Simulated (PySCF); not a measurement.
**L and K shells in Cu(THT)(SH)**

Compound: Cu(THT)(SH), C4H9CuS2 (singlet state).
Cartesian coordinates in Å at the PBE0-D3(BJ)/def2-SVP level; atoms count from 1:
```xyz
16
C4H9CuS2 angstrom
Cu    -1.2625   -0.6361   -1.8087
S     -1.2821   -0.6943    0.4129
C     -0.8259    1.0734    0.7268
C      0.6378    1.0714    1.1602
C      1.3233   -0.1073    0.4797
C      0.4232   -1.3069    0.7144
H     -1.5031    1.4734    1.4934
H     -0.9839    1.6268   -0.2085
H      1.1133    2.0312    0.9073
H      0.7013    0.9524    2.2539
H      1.4149    0.0762   -0.6042
H      2.3344   -0.2854    0.8775
H      0.6110   -2.1487    0.0346
H      0.4768   -1.6672    1.7531
S     -1.0257   -0.4268   -3.9251
H     -2.1871   -1.0662   -4.2009
```

Method used: delta-SCF UKS SCAN, pcX-2 on the ionised atom (unc-x2c-TZVPall on a metal), pcseg-1 elsewhere, spin-free X2C in PySCF. Binding energies are ΔSCF values: E(core-ionised, relaxed orbitals) − E(ground state) at a fixed geometry, referred to the vacuum level. 2p3/2 and 2p1/2 are the ΔSCF energy of one spin-free 2p hole plus the eigenvalues of a spin–orbit and ligand-field matrix of the shell. The splitting includes the ligand field, and 2p3/2 is the mean of two sublevels.

```tsv
atom	mean of the 2p shell (eV)	splitting (eV)
Cu1	944.519	20.653
```

Task: Where do the two lines of each doublet lie?

Result: 2p3/2 = mean − splitting/3 and 2p1/2 = mean + 2 × splitting/3:

```csv
atom,environment,2p3/2 (eV),2p1/2 (eV)
Cu1,copper bonded to 2 S,937.64,958.29
```

Task: And the 1s levels of the other atoms?

Result: C4/C5 (carbon bonded to 2 C and 2 H) 291.53 eV; C3/C6 (carbon bonded to C, S and 2 H) 291.62 eV; S15 (sulfur bonded to Cu and H) 2475.03 eV; S2 (sulfur bonded to 2 C and Cu) 2477.99 eV.

One atom of each set of topologically equivalent atoms was ionised and stands for the set; in this conformer not all members are related by symmetry, and their own values weren't computed. Not every level is listed. Satellites of the metal's 2p lines aren't described. Isolated species at its PBE0-D3(BJ)/def2-SVP geometry, gas phase. Metal 2p energies of this one-determinant scheme are less reliable than its 1s energies.

The PySCF run behind this (16 atoms in its input) took 1.7 min on one thread of Arm Neoverse V2, with a peak memory of 0.86 GiB. The host was shared with other jobs, which can slow a run.
